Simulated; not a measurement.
Species: the radium ion Ra+. Configuration: [Rn] 7s1. Calculated with a radial shooting solver on a logarithmic mesh with Libxc functionals: Dirac Kohn-Sham, BLYP, spin-unpolarised, spherical densities, point nucleus; speed of light set to 205.554 atomic units (1.5 times the physical value, a model run).

Normalised radial functions P(r) = r R(r) (large component), r in bohr:

```
   r/bohr * 5d3/2, o 6p1/2 (the largest magnitude, 1.02, reaches the edge; | marks zero, & curves that meet)
0.0007831                             &
 0.001276                             &
 0.002062                             &
 0.003332                             &
 0.005428                             *o
 0.008771                             *o
  0.01418                             |*o
  0.02309                             | *o
  0.03732                             |   &
  0.06031                             |o       *
  0.09825                        o    |          *
   0.1588                          o  | *
   0.2566              *              |      o
    0.418                       *     o
   0.6755                  o          |                        *
    1.092                             |     o                    *
    1.778                             |        *            o
    2.874                             |*          o
    4.645                             * o
    7.566                             &
    12.23                             &
```

5d3/2: eigenvalue -80.045 eV, 2 radial nodes at r = 0.166, 0.459 bohr, <r> = 0.982 bohr, 90 % of the charge inside 1.44 bohr. 6p1/2: eigenvalue -23.531 eV, 4 radial nodes at r = 0.0637, 0.181, 0.420, 0.974 bohr, <r> = 2.05 bohr, 90 % of the charge inside 2.96 bohr.

Time and hardware: the run behind this took 0.2 s of wall time on one thread (processor not recorded).
